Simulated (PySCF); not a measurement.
These are B3LYP-D3(BJ)/def2-TZVP // B3LYP-D3(BJ)/def2-SVP in PySCF values and carry that method's errors. Isolated molecules, 0 K electronic values unless said otherwise. One relaxed conformer stands for a flexible species; it need not be the lowest. B3LYP has the VWN-RPA correlation part, as in Gaussian. Delta-SCF ions had no search for a lower state. Excitations are Tamm–Dancoff values on a coarser integration grid. The basis has no diffuse functions, so Rydberg states are missing or too high.

Reference species: [In(Cl)3(NH3)] (neutral, multiplicity 1).

| Property | Value |
|---|---|
| T1 excitation (TDA) | 4.75 eV |
| vertical ionisation energy (Delta-SCF) | 10.44 eV |
| S1–T1 gap (TDA) | 0.30 eV |
| HOMO–LUMO gap | 6.11 eV |

Changed species: [In(Cl)3(O(CH3)2)] (adduct with O(CH3)2; the reference has adduct with NH3).

**Question.** What does the change do to the T1 excitation (TDA), vertical ionisation energy (Delta-SCF), S1–T1 gap (TDA) and HOMO–LUMO gap?

**Answer.** the T1 excitation (TDA) drops by 0.09 eV, to 4.66 eV; the vertical ionisation energy (Delta-SCF) goes up by 0.07 eV, to 10.51 eV; the S1–T1 gap (TDA) is nearly the same; the HOMO–LUMO gap falls by 0.08 eV, to 6.03 eV.
